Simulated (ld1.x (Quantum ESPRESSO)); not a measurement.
# nitrogen (N): TM pseudisation with PBE, non-relativistic reference atom.

| Item | Value |
| --- | --- |
| Element | nitrogen |
| Generator | ld1.x (Quantum ESPRESSO) 7.5 |
| Type | norm-conserving Troullier–Martins (Kleinman–Bylander form) |
| Functional | PBE |
| Relativity | non-relativistic |
| Frozen core | [He] |
| Valence charge | 5 |
| Reference configuration | 2s2 2p3 |
| Partial waves | 2s (bound): rc 1.10 bohr; 2p (bound): rc 2.15 bohr; 3d channel at 0.25 Ry: rc 2.15 bohr |
| Local potential | the d channel |
| Core correction | a·sin(br)/r model core, default radius (core density twice the valence density) |

All-electron outer shells of the reference configuration (PBE, non-relativistic, ld1.x):

| shell | level (eV) | outermost node (bohr) | outermost maximum (bohr) |
| --- | --- | --- | --- |
| 2s | -18.56 | 0.32 | 1.02 |
| 2p | -7.10 | – | 0.98 |

(1) Estimate the cutoffs (Ry, on a coarse ladder) from which the occupation-weighted sum of valence levels, in a spherical-Bessel basis at the reference potential, stays within 10 and 1 mRy of its value at 400 Ry.

(2) What does a ghost test show?

(3) Which valence shell sets the plane-wave cutoff?

(4) Tests: 2s2 2p2; 2s2 2p1; 2s2 2p0; 2s2 2p2.5; 2s0 2p5; 2s1 2p4; 2s1 2p0. Which has the largest error in its energy relative to the reference configuration, and how large is it?

## Answers

(1) 45 Ry and 110 Ry.

(2) No extra level below or beside the all-electron valence levels (s, p, d, f tested).

(3) 2s: its level needs 100 Ry to come within 1 mRy, against 35 Ry for 2p.

(4) 2s1 2p0, with +3325 meV (all-electron minus pseudo) on +167.31 eV.

Cost: the calculation behind this took 0.75 s on one thread (processor not recorded).
